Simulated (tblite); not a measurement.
Species: C7H10N (doublet state).
Atom-mapped SMILES: `[CH3:1][NH:2][C@@H:3]1[C:4]2[C@H:5]3[C@@H:6]1[CH2:7][C@@H:8]23` (hydrogens: H9, H10, H11 on C1; H12 on N2; H13 on C3; H14 on C5; H15 on C6; H16, H17 on C7; H18 on C8)

A start from a force field or distance geometry was refined with tblite, GFN2-xTB geometry optimisation, gas phase. Values at the start:

```json
{"coordinate": "C1–N2", "start": "1.470 Å"}
{"coordinate": "C1–H9", "start": "1.086 Å"}
{"coordinate": "N2–C3", "start": "1.411 Å"}
{"coordinate": "N2–H12", "start": "1.053 Å"}
{"coordinate": "C3–C6", "start": "1.516 Å"}
{"coordinate": "C3–H13", "start": "1.107 Å"}
{"coordinate": "C4–C5", "start": "1.476 Å"}
{"coordinate": "C4–C8", "start": "1.487 Å"}
{"coordinate": "C5–C6", "start": "1.470 Å"}
{"coordinate": "C5–C8", "start": "1.439 Å"}
{"coordinate": "C5–H14", "start": "1.051 Å"}
{"coordinate": "C6–C7", "start": "1.516 Å"}
{"coordinate": "C6–H15", "start": "1.072 Å"}
{"coordinate": "C7–C8", "start": "1.533 Å"}
{"coordinate": "C7–H16", "start": "1.098 Å"}
{"coordinate": "C7–H17", "start": "1.100 Å"}
{"coordinate": "C1–N2–C3", "start": "106.6°"}
{"coordinate": "N2–C3–C4", "start": "117.2°"}
{"coordinate": "C3–C4–C5", "start": "85.0°"}
{"coordinate": "C3–C6–C5", "start": "85.5°"}
{"coordinate": "C3–C6–C7", "start": "116.7°"}
{"coordinate": "C4–C5–C6", "start": "88.6°"}
{"coordinate": "C5–C8–C7", "start": "87.6°"}
{"coordinate": "C6–C5–C8", "start": "89.5°"}
{"coordinate": "C1–N2–C3–C4", "start": "180°"}
{"coordinate": "N2–C3–C4–C5", "start": "-148°"}
{"coordinate": "C3–C4–C5–C6", "start": "30°"}
{"coordinate": "C3–C4–C8–C7", "start": "7°"}
```

Question: How do these coordinates change at the GFN2-xTB level?

Answer: 
```
 coordinate  GFN2-xTB (Å or °)  change
      C5–C6              1.548  +0.078
      C5–C8              1.513  +0.074
      C3–C6              1.563  +0.047
     N2–H12              1.013  -0.040
      C4–C8              1.514  +0.027
      C1–N2              1.445  -0.025
      C6–C7              1.536  +0.020
     C5–H14              1.070  +0.019
     C3–H13              1.092  -0.015
     C6–H15              1.086  +0.014
      C4–C5              1.490  +0.014
      C7–C8              1.521  -0.012
     C7–H17              1.090  -0.010
      N2–C3              1.421  +0.010
     C7–H16              1.091  -0.007
      C1–H9              1.089  +0.003
   C3–C6–C7              104.4   -12.3
   C1–N2–C3              116.6   +10.0
   C3–C4–C5               93.8    +8.8
   N2–C3–C4              122.3    +5.1
   C3–C6–C5               90.1    +4.6
   C6–C5–C8               85.2    -4.3
   C4–C5–C6               84.8    -3.8
   C5–C8–C7               91.2    +3.6
C1–N2–C3–C4               -101     +79
C3–C4–C8–C7                 -3     -10
C3–C4–C5–C6                 22      -8
N2–C3–C4–C5               -142      +6
```

The energy falls by 1.290 eV over 116 L-BFGS steps, the largest force on an atom goes from 4.67 to 0.009 eV/Å, and the atoms move by 0.767 Å rms after alignment. The bond that changes most is C5–C6 (both ends carbon bonded to 3 C and H), which lengthens by 0.078 Å. Bonds longer at the end by more than 0.005 Å: 9 of 20; shorter: 8. Among the dihedrals that turn most is H12–N2–C3–H13, from 64° to 160°. Rotational constants go from 5061, 1705, 1588 to 5059, 1587, 1504 MHz.

Its GFN2-xTB frequencies are all real (lowest 56 cm⁻¹).

One conformer stands for the species.

The numbers are calculated, not measured.

Wall time of the runs with 18 atoms in the input: GFN2-xTB harmonic vibrations run, 0.59 s; GFN2-xTB geometry optimisation, 0.8 s. They ran on one thread of Arm Neoverse V1. Each time covers all that its run computed. The hosts were shared, so the times are rough.
